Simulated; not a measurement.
# Counterpoise correction, worked out

The pair of HCN (SMILES C#N, atoms 1–3) and Si4H10O (SMILES [SiH3][Si](O)([SiH3])[SiH3], atoms 4–18), both closed shells, in one local arrangement (a lower one may exist), relaxed at PBE0-D4/def2-TZVP:

C1  (-0.283, 0.102, -4.068)
N2  (0.399, -0.267, -3.229)
H3  (-0.922, 0.448, -4.853)
Si4  (0.148, 2.080, 0.238)
Si5  (0.441, -0.240, 0.479)
O6  (1.531, -0.866, -0.595)
Si7  (1.237, -0.662, 2.638)
Si8  (-1.695, -1.200, 0.277)
H9  (-0.397, 2.417, -1.108)
H10  (-0.823, 2.564, 1.259)
H11  (1.426, 2.824, 0.413)
H12  (1.305, -0.751, -1.529)
H13  (1.372, -2.122, 2.893)
H14  (0.256, -0.102, 3.609)
H15  (2.555, -0.011, 2.870)
H16  (-1.667, -2.674, 0.487)
H17  (-2.606, -0.597, 1.290)
H18  (-2.276, -0.942, -1.072)
(Å)

Basis: def2-TZVPPD; cores frozen in the correlated methods.

CCSD(T) total energies in eV:

| system | geometry | basis functions | energy |
| --- | --- | --- | --- |
| pair | pair | all | -36209.66639 |
| HCN | as in the pair | all (partner as ghosts) | -2538.25740 |
| Si4H10O | as in the pair | all (partner as ghosts) | -33671.13953 |
| HCN | as in the pair | its own | -2538.23865 |
| Si4H10O | as in the pair | its own | -33671.12533 |
| HCN | free (PBE0-D4 minimum) | its own | -2538.24348 |
| Si4H10O | free (PBE0-D4 minimum) | its own | -33671.13843 |

**Question.** Work out the interaction energy with and without the counterpoise correction, the superposition error, and the binding energy from the relaxed fragments.

**Answer.** Without correction: -36209.66639 − (-2538.23865) − (-33671.12533) = -0.30241 eV.
With correction (each fragment in the whole basis): -36209.66639 − (-2538.25740) − (-33671.13953) = -0.26946 eV = -6.21 kcal/mol.
The superposition error is the difference, 0.03295 eV, 11 % of the uncorrected value: each fragment borrows its partner's functions.
Deformation from the free shapes: 0.00483 eV for HCN and 0.01310 eV for Si4H10O.
Binding energy from relaxed fragments: -0.26946 + 0.00483 + 0.01310 = -0.25153 eV = -5.80 kcal/mol (electronic, without zero-point energy; negative means bound). For comparison, the corrected interaction energy by CCSD(T) at an estimated basis limit (MP2 extrapolated from triple and quadruple zeta, plus CCSD(T) − MP2 in triple zeta) is -0.285 eV; triple zeta with the correction binds less.

No T1 diagnostic of these runs exceeds 0.015.

For scale, one of the runs: CCSD(T)/def2-TZVPPD, 493 basis functions (an equivalent command: `dft run in.yaml --threads 6 --backend cuda`). Time: 24 s of wall clock on 6 CPU threads and a share of one NVIDIA H100; the host was shared. Peak host memory: 1.1 GiB.
